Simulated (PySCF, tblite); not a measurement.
Isomers of C7H12N2. Method: GFN2-xTB as coded in tblite; computed harmonic values from a numerical Hessian at the method's own geometry, unscaled. Against measured fundamentals such values can be off by several per cent, at times by over 20. One conformer each.

Electronic energies: PBE0/pcSseg-1 single points on the GFN2-xTB geometries (PySCF, gas phase).

```
               SMILES  electronic energy, lowest = 0 (kJ/mol)
        CCn1nc(C)cc1C                                     0.0
      C#CCN/N=C(/C)CC                                   307.8
          CCCCn1cccn1                                    33.2
   C=C/C(=N\N=C)C(C)C                                   233.7
        C=CN1CCCN1C=C                                   226.8
        CCCn1cc(C)cn1                                    21.6
[H]/N=C/C/C=C(/C)CN=C                                   194.7
    C=C/C=N\N=C(\C)CC                                   205.3
```

How do GFN2-xTB zero-point energies change the relative energies?

```csv
SMILES,ZPE (kJ/mol),of it from modes above 1550 cm⁻¹,electronic (kJ/mol),"with ZPE, lowest = 0 (kJ/mol)",lowest mode (cm⁻¹),rings
CCn1nc(C)cc1C,470.8,227.0,0.0,0.0,59,1
CCCn1cc(C)cn1,473.3,227.3,21.6,24.0,30,1
CCCCn1cccn1,475.8,218.4,33.2,38.2,27,1
[H]/N=C/C/C=C(/C)CN=C,461.3,246.7,194.7,185.2,39,0
C=C/C=N\N=C(\C)CC,461.2,248.4,205.3,195.7,17,0
C=CN1CCCN1C=C,468.1,238.8,226.8,224.1,56,1
C=C/C(=N\N=C)C(C)C,461.0,248.7,233.7,224.0,53,0
C#CCN/N=C(/C)CC,460.8,243.1,307.8,297.8,41,0
```

The zero-point energies span 15.0 kJ/mol, from `C#CCN/N=C(/C)CC` to `CCCCn1cccn1`. The lowest isomer stays, but the order above it changes.

And how do the electronic energies of GFN2-xTB itself compare?

`CCn1nc(C)cc1C` 0.0; `CCCn1cc(C)cn1` 19.5; `CCCCn1cccn1` 32.7; `[H]/N=C/C/C=C(/C)CN=C` 265.2; `C=C/C=N\N=C(\C)CC` 206.5; `C=CN1CCCN1C=C` 195.3; `C=C/C(=N\N=C)C(C)C` 231.9; `C#CCN/N=C(/C)CC` 304.8 kJ/mol, lowest = 0. Against the energies above, taken from the same isomer `CCn1nc(C)cc1C`, the largest difference is 70.5 kJ/mol.

What do entropy and thermal enthalpy add at 298.15 K and 1 bar (rigid rotor, harmonic oscillator, one conformer each)?

```csv
SMILES,point group,symmetry number,S (J/(mol K)),H − H(0) (kJ/mol),ZPE + H − H(0) − TS (kJ/mol)
CCn1nc(C)cc1C,C1,1,413.4,29.26,376.8
CCCn1cc(C)cn1,C1,1,417.0,28.25,377.2
CCCCn1cccn1,C1,1,405.7,26.79,381.6
[H]/N=C/C/C=C(/C)CN=C,C1,1,430.8,30.71,363.5
C=CN1CCCN1C=C,C1,1,395.3,27.14,377.4
C=C/C(=N\N=C)C(C)C,C1,1,421.7,30.98,366.3
C#CCN/N=C(/C)CC,C1,1,438.1,32.11,362.3
```

Not tabulated: `C=C/C=N\N=C(\C)CC` (lowest mode only 17 cm⁻¹).

Wall times with 21 atoms in the input, where recorded: PBE0/pcSseg-1 NMR shielding in PySCF (8 runs), 30 s to 2.1 min each. They ran on one thread of various Arm Neoverse and Intel Xeon processors (where recorded). Some hosts were shared with other jobs.
